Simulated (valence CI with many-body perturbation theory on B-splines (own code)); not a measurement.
**Energy levels of Md⁵⁹⁺**

Calculated by configuration interaction combined with many-body perturbation theory (CI+MBPT): six valence electrons over a frozen Dirac-Fock core [Kr], radial functions for each j: 7 s, 7 p, 8 d, 6 f, 4 g, 1 h, with the one-electron correlation potential Σ1 (screened to all orders), the two-electron term Σ2, the three-electron term Σ3, Breit, model QED; selected single and double excitations, second order for the rest, scaled by the run's own slope (own B-spline code, finite nucleus).

The last digits are not significant, and no measured levels were compared; by estimate large intervals hold to a few tenths of a per cent, small ones and those within an open d or f shell to about a per cent. Among the levels kept, up to 680 cm⁻¹ of a level comes from second order outside the variational space, and about a tenth of that is noise between levels of different J, which matters for small intervals. The list stops below the first excitations out of the core. Only levels of the ground parity were solved; by the run's estimate the other parity begins above the list, which can be wrong where configurations are misplaced.

Levels 1 to 28 of 28, with energies above the lowest level, (4d3/2^4 4d5/2^2) J=4. "Leading %" is the weight of the configuration and term that name the level; weights of strongly mixed levels are sums over their largest components and can fall short, and the name can then belong to a minority configuration. In the jj column 3d3/2^4 stands for four electrons in 3d with j = 3/2. Lifetimes count E1, E2, E3, M1 and M2 decay at the calculated energies, and are blank where another channel may lead or the interval is too uncertain; long ones can be off by a factor of two.

```tsv
No.	Configuration	Term	J	E (cm⁻¹)	Leading %	Lifetime	g	Leading jj
1	4d6	3F	4	0	42		1.212	4d3/2^4 4d5/2^2 (99 %)
2	4d6	3P	2	37732	35	85.2 s	1.225	4d3/2^4 4d5/2^2 (99 %)
3	4d6	3P	0	134770	59	195 ms		4d3/2^4 4d5/2^2 (98 %)
4	4d6	5D	3	703780	54	116 ns	1.309	4d3/2^3 4d5/2^3 (99 %)
5	4d6	5D	4	706610	46	134 ns	1.187	4d3/2^3 4d5/2^3 (99 %)
6	4d6	5D	1	727780	40	99.6 ns	1.209	4d3/2^3 4d5/2^3 (99 %)
7	4d6	3G	5	747520	62	607 ns	1.129	4d3/2^3 4d5/2^3 (100 %)
8	4d6	3H	6	750570	63	832 μs	1.095	4d3/2^3 4d5/2^3 (99 %)
9	4d6	3F	2	780190	46	212 ns	1.008	4d3/2^3 4d5/2^3 (99 %)
10	4d6	3D	3	789000	34	367 ns	1.069	4d3/2^3 4d5/2^3 (99 %)
11	4d6	3P	0	824760	53			4d3/2^3 4d5/2^3 (98 %)
12	4d6	3P	1	855200	74	272 ns	1.287	4d3/2^3 4d5/2^3 (99 %)
13	4d6	1G	4	858750	50	8.59 μs	1.051	4d3/2^3 4d5/2^3 (99 %)
14	4d6	3F	3	863030	58	577 ns	1.056	4d3/2^3 4d5/2^3 (99 %)
15	4d6	1D	2	863860	30	1.71 μs	1.118	4d3/2^3 4d5/2^3 (98 %)
16	4d6	5D	2	1433900	66	58.4 ns	1.417	4d3/2^2 4d5/2^4 (99 %)
17	4d6	5D	0	1445900	67	52.0 ns		4d3/2^2 4d5/2^4 (99 %)
18	4d6	3H	4	1463600	42	76.2 ns	1.108	4d3/2^2 4d5/2^4 (99 %)
19	4d6	5D	3	1473900	37	79.0 ns	1.201	4d3/2^2 4d5/2^4 (98 %)
20	4d6	3H	5	1486800	62	126 ns	1.086	4d3/2^2 4d5/2^4 (100 %)
21	4d6	1I	6	1504900	63	223 ns	1.052	4d3/2^2 4d5/2^4 (99 %)
22	4d6	3F	3	1518100	43	113 ns	0.993	4d3/2^2 4d5/2^4 (99 %)
23	4d6	3D	1	1519600	51	92.5 ns	0.977	4d3/2^2 4d5/2^4 (99 %)
24	4d6	1G	4	1536300	47	160 ns	1.038	4d3/2^2 4d5/2^4 (99 %)
25	4d6	3F	2	1541200	35	141 ns	1.049	4d3/2^2 4d5/2^4 (99 %)
26	4d6	3F	2	1598800	62	89.8 ns	0.911	4d3/2^2 4d5/2^4 (99 %)
27	4d6	3F	4	1622500	62	150 ns	1.155	4d3/2^2 4d5/2^4 (99 %)
28	4d6	1D	2	1698000	71	177 ns	1.035	4d3/2^2 4d5/2^4 (99 %)
```

The ionisation energy to 4d5 2D_5/2 of the next ion comes out as 3847 eV (NIST: 3845 ± 7 eV (theoretical)). All 28 levels together are meant to be complete up to 1740000 cm⁻¹.

Timing: the run behind this needed 18 min of wall time on one thread of Intel Xeon at 2.3 GHz. The host was shared with other jobs, which can slow a run.
